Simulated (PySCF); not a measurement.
# Löwdin shares of the frontier orbitals

Compound: C5H13NSi.
Cartesian coordinates in Å at the GFN2-xTB level; atoms count from 1:
```
atom  x, y, z in Å
C1     3.2686   -0.6566    0.3468
N2     2.0731   -0.4908   -0.4413
Si3    0.8127    0.6037   -0.0448
C4    -0.5856    0.6815   -1.3301
C5    -1.6484    0.5957   -0.2155
C6    -2.7946   -0.3568   -0.5096
C7    -0.7540    0.1685    0.9697
H8     3.5323    0.3036    0.7822
H9     3.1394   -1.3780    1.1610
H10    4.0931   -0.9926   -0.2847
H11    1.8378   -1.3318   -0.9463
H12    1.4615    1.8594    0.3354
H13   -0.6666    1.5736   -1.9442
H14   -0.6363   -0.1772   -1.9968
H15   -2.0532    1.5925   -0.0238
H16   -2.4152   -1.3584   -0.7073
H17   -3.3556   -0.0246   -1.3816
H18   -3.4773   -0.4082    0.3372
H19   -0.9684    0.7025    1.8927
H20   -0.8686   -0.8954    1.1787
```

Theory: TDDFT B3LYP/def2-SVPD, vertical, gas phase, core orbitals frozen in the response in PySCF 2.14.0, density-fitted response routines.

Kohn–Sham orbitals with the atoms that hold most of them (Löwdin shares over 4%, at most four atoms; ? is withheld):

```tsv
orbital	ε (eV)	atoms
HOMO-3	-8.63	C5 23%, C7 18%, C4 18%, C6 12%
HOMO-2	-7.88	C7 23%, Si3 17%, N2 15%, C4 9%
HOMO-1	-7.51	C4 32%, Si3 18%, C5 11%, C7 8%
HOMO	-6.32	?
LUMO	0.32	?
LUMO+1	0.59	C6 14%, Si3 12%, C4 11%, H13 8%
LUMO+2	0.98	Si3 14%, C7 10%, H12 9%, H19 8%
```

Which atoms hold the LUMO, and with what shares?

C1 (bonded to N and 3 H) 23%; Si3 (bonded to 2 C, N and H) 18%; H11 (bonded to N) 11%; N2 (bonded to C, Si and H) 8%.

Give the leading atoms of the HOMO.

N2 (bonded to C, Si and H) 45%; C7 (bonded to C, Si and 2 H) 14%; Si3 (bonded to 2 C, N and H) 10%; C1 (bonded to N and 3 H) 9%. By element: nitrogen 45%, carbon 23% or more, silicon 10%.

How does S1 compare with the orbital gap of 6.64 eV?

S1 is at 5.64 eV (f = 0.016), 1.01 eV below the gap, made of HOMO→LUMO (96%). 

One configuration dominates each of S1, S2, S6 and S8. Which, and how do the shares of the two leading atoms of either orbital change from the occupied to the empty one?

- S1 (5.64 eV, f 0.016), HOMO→LUMO (96%): N2 45% → 8%, C7 14% → at most 9%, C1 9% → 23%, Si3 10% → 18%
- S2 (6.09 eV, f 0.014), HOMO→LUMO+1 (93%): N2 45% → at most 8%, C7 14% → at most 8%, C6 at most 9% → 14%, Si3 10% → 12%
- S6 (7.02 eV, f 0.0022), HOMO-1→LUMO (94%): C4 32% → at most 9%, Si3 18% → 18%, C1 at most 8% → 23%
- S8 (7.18 eV, f 0.042), HOMO-1→LUMO+1 (91%): C4 32% → 11%, Si3 18% → 12%, C6 at most 8% → 14%

Löwdin shares depend on the basis, the more so with diffuse functions.

On one thread of an Arm Neoverse V2, no GPU (shared host), this took 55 s wall and 0.99 GiB of memory at its peak.

One conformer stands for the species.
